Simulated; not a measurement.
C3H9Ga, SMILES `C[CH](C)[GaH2]`. The species carries charge 0 and has multiplicity 1.

```xyz
13

C    -0.867    0.631   -1.008
C    -0.149    0.233    0.277
C    -0.509   -1.184    0.710
Ga    1.811    0.539    0.193
H    -0.581   -0.016   -1.844
H    -1.954    0.545   -0.898
H    -0.645    1.660   -1.304
H    -0.476    0.922    1.073
H    -1.592   -1.295    0.843
H    -0.030   -1.463    1.652
H    -0.205   -1.922   -0.039
H     2.407    1.647   -0.758
H     2.790   -0.299    1.102
```

(1) List the harmonic frequencies (cm⁻¹, unscaled) at PBE0-D4/def2-TZVP. (Best estimate.)

(2) Is this a minimum?

(3) Give the ideal-gas thermochemistry at 298.15 K and 1 bar (rigid rotor, harmonic oscillator; point group Cs, symmetry number 1).

(4) And at 400, 500, 600, 800 and 1000 K?

(5) Rotational constants (cm⁻¹)?

Answers

(1) The calculation gave: 49, 191, 194, 230, 261, 343, 469, 496, 608, 754, 905, 919, 981, 986, 1121, 1185, 1234, 1316, 1395, 1414, 1475, 1490, 1493, 1500, 1936, 1939, 2985, 3020, 3021, 3081, 3081, 3110, 3111.

(2) Yes, all 33 modes are real.

(3) Zero-point energy 276.9 kJ/mol; H(298) − E = 298.2 kJ/mol; entropy 348.5 J/(mol·K), of which translation 168.0, rotation 110.2, vibration 70.3; G(298) − E = 194.3 kJ/mol. Modes under 100 cm⁻¹ are hindered rotations or soft bends, so the harmonic entropy is rough.

(4) 
```csv
T (K),H − E (kJ/mol),S (J/mol/K),G − E (kJ/mol)
400,310.6,384.2,157.0
500,325.1,416.5,116.9
600,341.7,446.6,73.7
800,379.7,501.1,-21.1
1000,422.9,549.2,-126.3
```

(5) 0.2563, 0.09227, 0.07215.

Wall times of runs on this molecule (13 atoms): PBE0-D4/def2-TZVP relaxation, 1.8 min; PBE0-D4/def2-TZVP vibrational analysis, 2.5 min. They ran on 4 threads of Arm Neoverse V2. The hosts were shared with other jobs. The program was a development build.
